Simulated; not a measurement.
`O=C[SiH2][SiH2][SiH3]` + `[CH3][GeH]([F])[Cl]` → `O=C[SiH2][SiH2]F` + `[CH3][GeH]([SiH3])[Cl]`  (redistribution)

Isolated molecules relaxed with PBE0-D4/def2-TZVP; ΔE leaves out vibrations. CBS: MP2 limit from def2 TZ/QZ plus the TZ coupled-cluster correction, frozen cores. For Ge outer-core shells are correlated without core-valence functions, which leaves a few kJ/mol of doubt a bond. Scalar relativity is left out up to krypton. Each species was taken in one conformer, which may not be the lowest.

```csv
species,CCSD/def2-TZVPP energy (Eh)
`O=C[SiH2][SiH2][SiH3]`,-985.06412
`[CH3][GeH]([F])[Cl]`,-2675.57703
`O=C[SiH2][SiH2]F`,-794.01360
`[CH3][GeH]([SiH3])[Cl]`,-2866.64834
```

(1) Work out ΔE.

Largest T1 diagnostic among the species: 0.016.

Results:

(1) ΔE = (-794.01360) + (-2866.64834) − (-985.06412) − (-2675.57703) = -0.02079 Eh = -0.57 eV. CCSD(T)/CBS gives -0.58 eV.

In def2-TZVPP, CCSD(T) changes the Hartree–Fock value by +0.10 eV (the triples alone add +0.03 eV) and MP2 changes it by +0.06 eV. The D4 term adds +0.03 eV with B3LYP and +0.02 eV with PBE0; it sums over pairs of atoms, weighted by their polarisabilities, and B3LYP, whose exchange is more repulsive, gets the larger term.

B3LYP here is the variant with VWN-RPA as its local correlation; programs differ in this.

Wall times of runs on species here (8 to 13 atoms): PBE0-D4/def2-TZVPP single point (4 runs), 2.6 to 5.5 s each; PBE0-D4/def2-TZVP relaxation (4 runs), 19 s to 2.3 min each; PBE0-D4/def2-TZVP vibrational analysis (2 runs), 97 s to 3.1 min each; CCSD(T)/def2-TZVPP single point (4 runs), 99 s to 5.5 min each. They ran on 4 threads of Arm Neoverse V1 (where recorded). Some hosts were shared with other jobs. The program was a development build.
